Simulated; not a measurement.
Start from `CB[CH2][SbH2]` and change one atom or group to get `BCCBC`.

PBE0-D4/def2-TZVP geometries, multiplicity 1. Each molecule was computed in one conformer, which needn't be the lowest.

Elements past krypton have def2 core potentials.

```tsv
property	`CB[CH2][SbH2]`
HOMO–LUMO gap (PBE/def2-TZVPP) / eV	4.76
HOMO energy (B3LYP/def2-TZVPP) / eV	-7.10
HOMO energy (PBE/def2-TZVPP) / eV	-6.30
LUMO energy (B3LYP/def2-TZVPP) / eV	-0.93
HOMO–LUMO gap (PBE0/def2-TZVPP) / eV	6.55
size of the dipole moment (ωB97M-V/def2-TZVPP) / D	1.02
```

Task: What does the change do to each property? (Estimate.)

Result: Computed: 
```
                                          property  `BCCBC`  shift
               HOMO–LUMO gap (PBE/def2-TZVPP) / eV     4.88   0.12
               HOMO energy (B3LYP/def2-TZVPP) / eV    -7.96  -0.86
                 HOMO energy (PBE/def2-TZVPP) / eV    -6.86  -0.56
               LUMO energy (B3LYP/def2-TZVPP) / eV    -1.19  -0.26
              HOMO–LUMO gap (PBE0/def2-TZVPP) / eV     7.18   0.63
size of the dipole moment (ωB97M-V/def2-TZVPP) / D     0.96  -0.06
```

With PBE0 the HOMO falls by 0.88 eV and the LUMO falls by 0.25 eV, so the gap widens by about 0.63 eV. PBE moves the HOMO by -0.56 eV and ωB97M-V by -1.12 eV. Dipoles are sizes alone; their direction can turn.

B3LYP here is the variant with VWN-RPA as its local correlation; programs differ in this.

Spin–orbit coupling is left out; it splits and shifts lone-pair levels of the heavy atoms by tenths of an eV.

Positive LUMOs are unbound, so they and the gaps depend on the basis.

Wall-clock times of runs on species here (12 to 15 atoms): PBE0-D4/def2-TZVPP single point (2 runs), 2.3 to 3.3 s each; wB97M-V/def2-TZVPP single point (2 runs), 7.5 to 13 s each; B97M-V/def2-TZVPP single point, 11 s; PBE0-D4/def2-TZVP relaxation (2 runs), 46 s to 1.8 min each; PBE0-D4/def2-TZVP vibrational analysis, 3.6 min. They ran on 4 threads of Arm Neoverse V1 or Intel Xeon Platinum 8488C. The hosts were shared, and the program was a development build.
